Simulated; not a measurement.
Reactions of `FCN[SiH3]`.

Gas-phase electronic energies from the program, PBE0-D4/def2-TZVP geometries. CCSD(T)/CBS is the MP2 limit (def2-TZVPP, def2-QZVPP) plus CCSD(T) − MP2 in def2-TZVPP, frozen cores. This one scheme is used for every species, atoms too. Functionals use def2-TZVPP. Open shells (•) are unrestricted, without spin–orbit coupling. Spin–orbit coupling would lower the free atoms: a little for C, F, Si. For Ga outer-core shells are correlated without core-valence functions, so the limit isn't a true one: a few kJ/mol of doubt a bond, and 10 to 20 or more in all where bonds break to atoms. Scalar relativity is left out up to krypton. Each species was taken in one conformer, which may not be the lowest.

```json
{"reaction": "`FCN[SiH3]` → C• + F• + 6 H• + N• + Si•", "PBE-D4 (kcal/mol)": "830.0", "ωB97X-V (kcal/mol)": "824.5"}
{"reaction": "`FCN[SiH3]` + `[OH][Ga]([OH])[OH]` → `[OH][Ga]([OH])[O][SiH3]` + `NCF`", "PBE-D4 (kcal/mol)": "-12.4", "ωB97X-V (kcal/mol)": "-14.1"}
{"reaction": "`FCN[SiH3]` + `CC1BO1` → `CC1([SiH3])BO1` + `NCF`", "PBE-D4 (kcal/mol)": "9.2", "ωB97X-V (kcal/mol)": "11.6"}
{"reaction": "`FCN[SiH3]` → `NCF` + `[SiH2]`", "PBE-D4 (kcal/mol)": "64.8", "ωB97X-V (kcal/mol)": "68.1"}
{"reaction": "`FCN[SiH3]` + `S[SiH2]Cl` → `FCS[SiH2]Cl` + `N[SiH3]`", "PBE-D4 (kcal/mol)": "2.7", "ωB97X-V (kcal/mol)": "3.8"}
{"reaction": "`FCN[SiH3]` + `N[SiH2]S` → `N[SiH2]S[SiH3]` + `NCF`", "PBE-D4 (kcal/mol)": "-7.9", "ωB97X-V (kcal/mol)": "-5.5"}
{"reaction": "`FCN[SiH3]` + `C=N` → `C=NCN[SiH3]` + H–F", "PBE-D4 (kcal/mol)": "-1.9", "ωB97X-V (kcal/mol)": "-0.4"}
{"reaction": "`FCN[SiH3]` + `[SiH3]C1[SiH2]S1` → `[SiH3]C1([SiH3])[SiH2]S1` + `NCF`", "PBE-D4 (kcal/mol)": "3.5", "ωB97X-V (kcal/mol)": "5.7"}
{"reaction": "`FCN[SiH3]` → `N[SiH2]CF`", "PBE-D4 (kcal/mol)": "-3.3", "ωB97X-V (kcal/mol)": "-2.9"}
{"reaction": "`FCN[SiH3]` + `OC(F)F` → `OC(F)(F)[SiH3]` + `NCF`", "PBE-D4 (kcal/mol)": "14.6", "ωB97X-V (kcal/mol)": "16.6"}
```

(1) Give the CCSD(T)/CBS values in the same order. (Best estimate.)

Largest T1 diagnostic: 0.015, for `CC1([SiH3])BO1`.

Answers

(1) The program gave: 819.8, -14.1, 11.3, 65.9, 2.9, -5.9, -3.7, 4.5, -4.0, 17.4 kcal/mol.

Wall-clock times of runs on species here (2 to 13 atoms): PBE-D4/def2-TZVPP single point (20 runs), 0.2 to 4.8 s each on 2 to 4 threads; wB97X-V/def2-TZVPP single point (20 runs), 0.4 to 15 s each on 2 to 4 threads; PBE0-D4/def2-TZVP relaxation (20 runs), 0.76 to 58 s each on 2 to 4 threads, plus one NVIDIA H100 GPU for one of the runs; PBE0-D4/def2-TZVP vibrational analysis (13 runs), 0.9 s to 3.8 min each on 2 to 4 threads. They ran on various AMD EPYC and Arm Neoverse processors (where recorded). Some hosts and some GPUs were shared with other jobs. The program was a development build.
